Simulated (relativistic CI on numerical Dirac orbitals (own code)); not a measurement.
## Energy levels of Rn⁶⁵⁺

Calculated at this level of theory: Dirac-Coulomb-Breit CI, separate exchange-only KLI orbitals for each configuration, a model potential for QED, unscaled Slater integrals (own radial code, finite nucleus).

CI space (outside the closed core [Ne]): 3s²3p⁶3d³, 3s²3p⁵3d⁴, 3s3p⁶3d⁴, 3s²3p⁶3d²4s, 3s²3p⁶3d²4p, 3s²3p⁶3d²4d, 3s²3p⁵3d³4s, 3s²3p⁶3d²4f, 3s²3p⁵3d³4p, 3s3p⁶3d³4s, 3s²3p⁶3d4s4p, 3p⁶3d⁴4p, 3s3p⁶3d³4p, 3s²3p⁶3d²5s, 3s²3p⁶3d²5p, 3s²3p⁶3d4p4d, 3s²3p⁶3d²5d, 3s²3p⁶3d²5f, 3s²3p⁶3d²5g, 3s3p⁶3d²4s4p, 3s²3p⁶3d²6s, 3p⁶3d⁵, 3p⁵3d⁶, 3p⁵3d⁵4s, 3s²3p⁶3d4s², 3s²3p⁶4s²4p, 3s²3p⁶4s²4d, 3p⁶3d⁴4s, 3p⁵3d⁴4s², 3s²3p⁶3d4s4d, 3s²3p⁶4s4p4d, 3s²3p⁶4s4d², 3s²3p⁵3d4s²4d, 3s²3p⁶3d4p², 3s²3p⁶4s4p², 3s²3p⁶4p³, 3s²3p⁶4p²4d, 3s²3p⁵3d4s4p², 3s²3p⁶3d4d², 3s²3p⁶4p4d², 3s²3p⁶4d³, 3s²3p⁵3d4s4d², 3s3p⁶3d²4s², 3s3p⁶3d4s²4p, 3s3p⁶3d4s²4d. Double excitations out of closed p, d and f shells are left out; levels of such configurations are missing from the list, as are those of other unlisted configurations, and high levels can miss mixing partners. These lack a partner that the ground configuration has and come out too high: 3s²3p⁵3d³4p.

The lowest level is 3s²3p⁶3d³ ²D3/2, with 42 % of that term; Hund's rules for 3s²3p⁶3d³ give ⁴F with J = 3/2, of which the calculation keeps J, while another term leads.

```
No.  Configuration  Term     J  E (10³ cm⁻¹)    %  Landé g  Lifetime (s)
  1      3s²3p⁶3d³    ²D   3/2           0.0   42    0.741              
  2      3s²3p⁶3d³    ⁴F   5/2        1123.4   79    1.051      3.26e-08
  3      3s²3p⁶3d³    ⁴P   3/2        1184.4   38    1.146      4.14e-08
  4      3s²3p⁶3d³    ²H   9/2        1213.8   49    1.017              
  5      3s²3p⁶3d³    ²G   7/2        1223.6   51    1.022      5.59e-05
  6      3s²3p⁶3d³    ⁴P   1/2        1239.4   56    1.768      1.12e-07
  7      3s²3p⁶3d³    ²D   5/2        1487.2   50    1.199      4.77e-07
  8      3s²3p⁶3d³    ⁴F   7/2        2330.6   71    1.126      1.93e-08
  9      3s²3p⁶3d³    ⁴F   9/2        2376.8   48    1.121      3.24e-08
 10      3s²3p⁶3d³    ⁴P   3/2        2436.4   40    1.087      1.74e-08
 11      3s²3p⁶3d³    ²H  11/2        2465.7  100    1.074      8.63e-08
 12      3s²3p⁶3d³    ²P   1/2        2466.2   56    1.537      2.59e-08
 13      3s²3p⁶3d³    ⁴P   5/2        2472.4   44    1.315      3.09e-08
 14      3s²3p⁶3d³    ²F   7/2        2565.4   75    1.071      6.70e-08
 15      3s²3p⁶3d³    ²F   5/2        2573.4   47    1.073      5.03e-08
 16      3s²3p⁶3d³    ²D   3/2        2788.5   84    0.848      3.92e-08
 17     3p⁵3d⁴(3P)   ⁴P°   3/2        2836.7   20    1.378      5.12e-11
 18      3s²3p⁶3d³    ²G   9/2        3589.6   47    1.165      1.71e-08
 19      3s²3p⁶3d³    ²P   3/2        3733.8   45    1.157      1.64e-08
 20      3s²3p⁶3d³    ²D   5/2        3836.1   57    1.166      1.47e-08
 21     3p⁵3d⁴(3P)   ⁴D°   5/2        3896.0   29    1.452      4.41e-11
 22     3p⁵3d⁴(5D)   ⁴P°   1/2        3974.2   27    1.717      2.21e-11
 23     3p⁵3d⁴(3P)   ²D°   3/2        3984.3   25    1.307      6.52e-11
 24     3p⁵3d⁴(3F)   ⁴F°   9/2        3997.5   27    1.173      5.58e-11
 25     3p⁵3d⁴(1D)   ²F°   7/2        4002.1   25    1.200      4.33e-11
 26     3p⁵3d⁴(3F)   ⁴G°  11/2        4031.5   30    1.129      8.83e-11
 27     3p⁵3d⁴(1G)   ²G°   7/2        4064.2   20    1.108      3.67e-11
 28      3s²3p⁵3d⁴   ²D°   5/2        4121.9   23    1.052      3.07e-11
 29     3p⁵3d⁴(3F)   ⁴D°   3/2        4162.9   22    1.362      3.30e-11
 30     3p⁵3d⁴(3F)   ⁴D°   5/2        4194.5   24    1.239      6.34e-11
 31     3p⁵3d⁴(3F)   ²G°   9/2        4201.7   32    1.110      1.12e-10
 32     3p⁵3d⁴(3F)   ⁴F°   7/2        4240.7   24    1.126      7.02e-11
 33     3p⁵3d⁴(5D)   ⁴D°   1/2        4408.5   41    0.552      4.71e-13
 34     3p⁵3d⁴(1G)   ²F°   5/2        4459.0   40    0.851      3.89e-13
 35     3p⁵3d⁴(1F)   ²D°   3/2        4533.6   39    0.817      3.35e-13
 36     3p⁵3d⁴(5D)   ⁶D°   7/2        5062.2   30    1.367      2.26e-11
 37     3p⁵3d⁴(5D)   ⁶D°   9/2        5067.6   28    1.243      5.79e-11
 38     3p⁵3d⁴(5D)   ⁴P°   1/2        5122.8   31    1.534      5.27e-11
 39     3p⁵3d⁴(3F)   ⁴G°  11/2        5124.3   31    1.190      5.95e-11
 40     3p⁵3d⁴(5D)   ⁴F°   3/2        5126.3   22    1.361      1.58e-11
 41     3p⁵3d⁴(5D)   ⁶P°   5/2        5155.3   23    1.336      4.31e-11
 42     3p⁵3d⁴(3H)   ⁴I°  13/2        5165.3   46    1.139      5.64e-11
 43     3p⁵3d⁴(1I)   ²K°  15/2        5190.0   55    1.110      4.81e-04
 44      3s²3p⁵3d⁴   ⁴F°   7/2        5191.7   22    1.068      1.48e-11
 45     3p⁵3d⁴(3G)   ⁴G°  11/2        5195.6   31    1.135      9.97e-11
```

Energies count from the lowest computed level; ° marks odd parity; lifetimes are radiative, by E1, M1, E2, M2, E3 decay to levels of this space only; some are left blank where a channel outside the calculation adds to the decay or the decay crosses a small, uncertain gap. Percentages are summed over parent terms; the parents shown are those of the largest component, closed shells are left out there.

The mean weight of the leading LS term, summed over parents, in these 45 levels is 41 %, and that of the leading jj configuration (from the same eigenvectors) 99 %, so jj coupling describes them better and the LS labels are nominal.

At this charge energies of transitions that change n are usually good to better than 1 %, and those within a shell (Δn = 0) to a few per cent.

LS names give the leading component of a level, which can be under half, so a name can repeat, a term be missing and a line seem to break the LS rules.

Run time: the run behind this took 8.1 s of wall time on one thread of Intel Xeon Platinum 8259CL (Skylake/Cascade Lake). The host was shared, so the time is rough.
